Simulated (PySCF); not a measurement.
Compound: C2H2BF2O (charge +1).
Cartesian coordinates in Å at the PBE0-D3(BJ)/def2-SVP level; atoms count from 1:
```xyz
8
C2H2BF2O angstrom
O      2.1915   -1.1367    0.2249
C      1.3210   -0.4386    0.2878
C      0.2025    0.4170    0.3412
B     -1.0595   -0.1300   -0.5397
F     -0.9450   -1.2592   -1.1657
F     -2.1133    0.6125   -0.5528
H     -0.1014    0.5217    1.4034
H      0.5138    1.4181   -0.0217
```

The calculation used MP2 and CCSD/aug-cc-pVDZ in PySCF, restricted Hartree–Fock reference, 6 core orbitals frozen, non-relativistic, gas phase, PBE0-D3(BJ)/def2-SVP geometry.

E(HF) = -375.21228 Eh.

How large is the problem?

156 basis functions and 44 electrons; 6 orbitals frozen, which leaves o = 16 correlated occupied and v = 134 virtual orbitals. That is o·v = 2144 singles and o·v(o·v + 1)/2 = 2299440 distinct closed-shell doubles amplitudes before symmetry; the costliest CCSD step grows as o²v⁴ = 8.3 × 10^10.

What are the MP2 and CCSD correlation energies?

MP2 -0.9207 Eh and CCSD -0.9374 Eh, which gives totals of -376.13294 and -376.14972 Eh. That is 0.797 eV for each correlated electron at CCSD (2461 kJ/mol in all, 0.249 % of the total energy); MP2 gives 98.2 % of the CCSD value.

What is the T1 diagnostic?

0.0163, below the customary warning level of 0.02. It is the norm of the spatial-orbital singles amplitudes over the root of the number of correlated electrons, so the norm is 0.092.

No triples correction and no basis-set extrapolation were made.

The job also held the EOM ionisation roots. The run took 4.2 min wall on an Intel Xeon Platinum 8375C at 2.90 GHz with one thread, shared host, and the process peaked at 2.9 GiB of memory.

One conformer stands for the species.
